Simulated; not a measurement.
# Match the barriers

Saddle point of C$_{2}$H$_{7}$AlClN, singlet (C₂H₇AlClN ([CH3][NH][Al]([CH3])[Cl]) → CH₂AlCl ([CH2][Al][Cl]) + CH₅N ([CH3][NH2]) (still joined by a long Al–N bond); bonds formed: N2–H5; bonds broken: C4–H5; bonds weakened to dative contacts: Al1–N2), PBE0-D4/def2-TZVP structure:

```
12
angstrom
Al -1.2296 0.2334 0.6679
N -0.0209 -0.5117 -0.6330
C 1.1599 -1.2249 -0.1588
C -0.6783 1.9160 0.1305
H 0.1491 0.7243 -0.5232
Cl -1.8397 -1.0798 2.1889
H -0.3374 -0.8626 -1.5282
H 0.9235 -2.2368 0.1782
H 1.9318 -1.2783 -0.9303
H 1.5812 -0.6814 0.6927
H -1.0443 2.2135 -0.8597
H -0.5953 2.7883 0.7752
```

Program: an electronic-structure code. Basis: def2-TZVPP, with def2-QZVPP for the basis limit. Cores are frozen in the correlated methods. Extrapolation: Hartree–Fock as exp(−7.88 √X), correlation as X^−2.97. Four methods, as single points on the PBE0-D4 structures, gave these electronic barriers from the start structure: 64.09, 69.15, 71.47, 87.39 kcal/mol.

(1) The methods were, in alphabetical order, HF, MP2, PBE-D4, PBE0-D4. Which gave which? (A judgement: the text doesn't fix the answer.)

No T1 diagnostic of these runs exceeds 0.013.

## Answers

(1) Computed: PBE-D4 64.09; PBE0-D4 69.15; MP2 71.47; HF 87.39 kcal/mol. For comparison, CCSD(T) at an estimated basis limit (MP2 extrapolated from triple and quadruple zeta, plus CCSD(T) − MP2 in triple zeta) gives 72.40 kcal/mol.

Labels in which every atom is bracketed show which atoms are joined, not bond orders.

For scale, one of the runs: CCSD(T)/def2-TZVPP, 275 basis functions, launched by `dft run in.yaml --threads 8 --pin off --events-out ev --progress --plain --max-ram 19148MiB`. Time: 2.1 min of wall clock on 8 CPU threads of an Arm Neoverse V1; the host was shared. Peak host memory: 7.3 GiB.
